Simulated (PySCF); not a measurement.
# Dipole moment and polarisability of `BN[C@H](C)CF`

Compound: C3H9BFN.
Structure used (PBE0-D3(BJ)/def2-SVP), in Å, numbered top down from 1:
```xyz
15
C3H9BFN angstrom
B      2.342   -0.124    0.028
N      1.030   -0.033    0.479
C     -0.139    0.354   -0.282
C     -0.902    1.491    0.377
C     -1.026   -0.867   -0.494
F     -2.140   -0.530   -1.219
H      2.580    0.145   -1.127
H      3.204   -0.467    0.804
H      0.826   -0.248    1.451
H      0.213    0.682   -1.273
H     -1.804    1.730   -0.203
H     -1.219    1.213    1.396
H     -0.274    2.391    0.447
H     -1.350   -1.278    0.480
H     -0.466   -1.649   -1.034
```

Level: CAM-B3LYP/def2-SVPD (PySCF), static field, nuclei fixed, core orbitals frozen in the response. The polarisability tensor in these axes (au):

```
x   72.89 -2.90  0.60
y   -2.90 57.34  0.33
z    0.60  0.33 57.70
```

Q: Give the principal values, the mean and the anisotropy Δα = √{½[(α1 − α2)² + (α2 − α3)² + (α1 − α3)²]}.

A: Principal values 56.64, 57.87 and 73.43 au; mean 62.65 au = 9.28 Å³ = 10.33 × 10⁻⁴⁰ C²·m²/J; Δα = 16.21 au (26 % of the mean).

Q: What is the dipole moment, and where does it point?

A: (-0.30, 0.02, 1.47) D, 1.50 D in size, pointing from the negative to the positive side. Measured along this direction, the outermost atoms are H7 at the negative end and H12 at the positive end.

Q: Orientational against electronic polarisability at 273 K (dilute gas, rigid molecules)?

A: In Gaussian units μ²/3kT = 19.94 Å³ against 9.28 Å³, a ratio of 2.15; the Debye molar polarisation (4π/3)N_A(α + μ²/3kT) is 73.7 cm³/mol, leaving out the vibrational part.

Q: Estimate the molar refractivity from the static electronic polarisability.

A: Lorentz–Lorenz: R = (4π/3)N_A α = 2.5225 cm³/(mol·Å³) × 9.28 Å³ = 23.4 cm³/mol, in the limit of long wavelengths.

Q: In TDDFT the mean static polarisability is Σ f/ω² over all singlet excitations (ω in hartree). How much of it do the 6 lowest give? Their energies (eV) and oscillator strengths: 7.20, 0.0006; 7.53, 0.0465; 7.60, 0.2649; 8.45, 0.0171; 8.69, 0.0067; 8.75, 0.0541.

A: They add up to 4.78 au, 7.6 % of the 62.65 au; the largest single term is 3.40 au, from the state at 7.60 eV. Terms in order: 0.01, 0.61, 3.40, 0.18, 0.07, 0.52 au. Higher excitations give the rest. The strengths listed sum to 0.390.

Q: Find the Langevin capture rate constant for NH4+ (18.034 u) meeting this molecule (89.081 u), k = 2.342 × 10⁻⁹ cm³/s × √(α in Å³ / reduced mass in u).

A: The reduced mass is 15.00 u, so k = 1.84 × 10⁻⁹ cm³/s. The formula leaves out the permanent dipole, which adds to the capture rate.

Isolated species at its PBE0-D3(BJ)/def2-SVP geometry (one conformer only).

Run time: the TDDFT CAM-B3LYP/def2-SVPD run behind this (15 atoms in its input) needed 44 s (wall time) on one thread (processor not recorded).
